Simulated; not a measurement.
CH$_{7}$FOSSi$_{2}$, SMILES `CO[SiH2]S[SiH2]F`. The species carries charge 0 and has multiplicity 1.

```csv
atom,x (Å),y (Å),z (Å)
C1,0.972,1.552,0.979
O2,0.771,1.705,-0.412
Si3,-0.152,0.719,-1.322
S4,0.584,-1.301,-1.353
Si5,-0.704,-2.147,0.092
F6,-0.423,-1.528,1.542
H7,1.539,2.414,1.332
H8,0.021,1.509,1.519
H9,1.536,0.640,1.195
H10,-1.547,0.664,-0.808
H11,-0.071,1.241,-2.700
H12,-0.401,-3.593,0.143
H13,-2.126,-1.875,-0.209
```

(1) List the harmonic frequencies (cm⁻¹, unscaled) at PBE0-D4/def2-TZVP. (Best estimate.)

(2) Is this a minimum?

(3) Give the ideal-gas thermochemistry at 298.15 K and 1 bar (rigid rotor, harmonic oscillator; point group C1, symmetry number 1).

(4) And at 400, 500, 600, 800 and 1000 K?

(5) Rotational constants (cm⁻¹)?

Results:

(1) The program gave: 35, 57, 88, 98, 144, 186, 252, 290, 483, 525, 582, 649, 740, 757, 790, 863, 867, 917, 935, 953, 1152, 1181, 1216, 1481, 1492, 1498, 2208, 2252, 2265, 2277, 3031, 3100, 3136.

(2) Yes, all 33 modes are real.

(3) Zero-point energy 218.3 kJ/mol; H(298) − E = 245.8 kJ/mol; entropy 414.1 J/(mol·K), of which translation 170.7, rotation 121.2, vibration 122.2; G(298) − E = 122.3 kJ/mol. Modes under 100 cm⁻¹ are hindered rotations or soft bends, so the harmonic entropy is rough.

(4) 
```csv
T (K),H − E (kJ/mol),S (J/mol/K),G − E (kJ/mol)
400,261.3,458.5,77.9
500,278.8,497.6,30.0
600,298.3,533.1,-21.5
800,341.7,595.3,-134.5
1000,389.4,648.4,-259.0
```

(5) 0.08454, 0.04396, 0.03317.

Wall-clock times of runs on this molecule (13 atoms): PBE0-D4/def2-TZVP relaxation, 34 s; PBE0-D4/def2-TZVP vibrational analysis, 64 s. They ran on one NVIDIA H100 GPU, with 2 threads of AMD EPYC 7R13. The hosts and some GPUs were shared, and the program was a development build.
